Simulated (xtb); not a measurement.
xtb input (GFN2-xTB):

```bash
xtb mol.xyz --gfn 2 --sp --chrg 0 --uhf 1
```
mol.xyz:
```
3

B     -0.00000000    -0.00000000    -1.31080356
N      0.00000000     0.00000000     0.00000000
B      0.00000000     0.00000000     1.31080356
```

End of the output:

```
         :::::::::::::::::::::::::::::::::::::::::::::::::::::
         ::                     SUMMARY                     ::
         :::::::::::::::::::::::::::::::::::::::::::::::::::::
         :: total energy              -5.216618531993 Eh    ::
         :: gradient norm              0.027528725171 Eh/a0 ::
         :: HOMO-LUMO gap              1.714397460272 eV    ::
         ::.................................................::
         :: SCC energy                -5.297754931349 Eh    ::
         :: -> isotropic ES            0.018187951685 Eh    ::
         :: -> anisotropic ES          0.000781647837 Eh    ::
         :: -> anisotropic XC          0.005567646717 Eh    ::
         :: -> dispersion             -0.001239254375 Eh    ::
         :: repulsion energy           0.081136399356 Eh    ::
         :: add. restraining           0.000000000000 Eh    ::
         :: total charge               0.000000000000 e     ::
         :::::::::::::::::::::::::::::::::::::::::::::::::::::

           -------------------------------------------------
          |                Property Printout                |
           -------------------------------------------------

    * Orbital Energies and Occupations

         #    Occupation            Energy/Eh            Energy/eV
      -------------------------------------------------------------
         1        2.0000           -0.5680215             -15.4567
         2        2.0000           -0.4634945             -12.6123
         3        2.0000           -0.4304751             -11.7138
         4        2.0000           -0.4304751             -11.7138
         5        1.9984           -0.3168363              -8.6216
         6        1.0016           -0.3046272              -8.2893 (HOMO)
         7                         -0.2416242              -6.5749 (LUMO)
         8                         -0.2416242              -6.5749
         9                         -0.1104037              -3.0042
        10                         -0.1104037              -3.0042
        11                          0.3618457               9.8463
        12                          0.8898060              24.2129
      -------------------------------------------------------------
                  HL-Gap            0.0630029 Eh            1.7144 eV
             Fermi-level           -0.2920701 Eh           -7.9476 eV

     #   Z          covCN         q      C6AA      α(0)
     1   5 B        0.842     0.175    58.542    16.097
     2   7 N        1.682    -0.350    29.756     8.059
     3   5 B        0.842     0.175    58.542    16.097

 Mol. C6AA /au·bohr⁶  :        421.325692
Note: The following floating-point exceptions are signalling: IEEE_DENORMAL
normal termination of xtb
 Mol. C8AA /au·bohr⁸  :      14653.959909
 Mol. α(0) /au        :         40.253481

Wiberg/Mayer (AO) data.
largest (>0.10) Wiberg bond orders for each atom

 ---------------------------------------------------------------------------
     #   Z sym  total        # sym  WBO       # sym  WBO       # sym  WBO
 ---------------------------------------------------------------------------
     1   5 B    2.405 --     2 N    1.757     3 B    0.648
     2   7 N    3.514 --     3 B    1.757     1 B    1.757
     3   5 B    2.405 --     2 N    1.757     1 B    0.648
 ---------------------------------------------------------------------------

Topologies differ in total number of bonds
Writing topology from bond orders to xtbtopo.mol

molecular dipole:
                 x           y           z       tot (Debye)
 q only:        0.000       0.000      -0.000
   full:       -0.000       0.000      -0.000       0.000
molecular quadrupole (traceless):
                xx          xy          yy          xz          yz          zz
 q only:       -1.073       0.000      -1.073       0.000       0.000       2.145
  q+dip:       -0.057       0.000      -0.057      -0.000       0.000       0.113
   full:        1.625       0.000       1.625      -0.000       0.000      -3.249

           -------------------------------------------------
          | TOTAL ENERGY               -5.216618531993 Eh   |
          | GRADIENT NORM               0.027528725171 Eh/α |
          | HOMO-LUMO GAP               1.714397460272 eV   |
           -------------------------------------------------

------------------------------------------------------------------------
------------------------------------------------------------------------
 total:
 SCF:
```
